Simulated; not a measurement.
`NB(O)Cl` + CH₃SH → `CSB(O)Cl` + NH₃  (ligand exchange at a B–N bond)

Calculated with an electronic-structure code (gas phase, PBE0-D4/def2-TZVP geometries, no zero-point term in ΔE). CCSD(T)/CBS adds triple-zeta CCSD(T) − MP2 to the extrapolated MP2 energy (def2 sets, frozen cores). This one scheme is used for every species. Functionals use def2-TZVPP. B3LYP here is the variant with VWN-RPA as its local correlation; programs differ in this. Each species was taken in one conformer, which may not be the lowest.

CCSD(T)/CBS gives +8.8 kcal/mol.

Q: Another level gave +8.2 kcal/mol. Which?
A. HF/def2-TZVPP
B. MP2/def2-TZVPP
C. PBE0/def2-TZVPP
D. B3LYP/def2-TZVPP

A: B. MP2/def2-TZVPP 8.2, PBE0 9.7, B3LYP 11.3, HF/def2-TZVPP 14.3 kcal/mol.

Largest T1 diagnostic among the species: 0.012.

In def2-TZVPP, CCSD(T) changes the Hartree–Fock value by −5.1 kcal/mol (the triples alone add −1.2 kcal/mol) and MP2 changes it by −6.1 kcal/mol. From PBE to PBE0 (25 % exact exchange), in def2-TZVPP and without D4, ΔE moves by +1.2 kcal/mol. The D4 term adds −1.5 kcal/mol with B3LYP and −0.8 kcal/mol with PBE0; it sums over pairs of atoms, weighted by their polarisabilities, and B3LYP, whose exchange is more repulsive, gets the larger term.

CCSD(T)/CBS has its own doubt, a few kJ/mol and more with outer-core shells, so smaller differences from it don't rank the levels.

Wall times of runs on species here (4 to 9 atoms): PBE0-D4/def2-TZVPP single point (4 runs), 0.35 to 2.9 s each; CCSD(T)/def2-TZVPP single point (4 runs), 1.4 s to 1.7 min each. They ran on 2 to 4 threads of various AMD EPYC, Arm Neoverse and Intel Xeon processors (where recorded). Some hosts were shared, so the times are rough. The program was a development build.
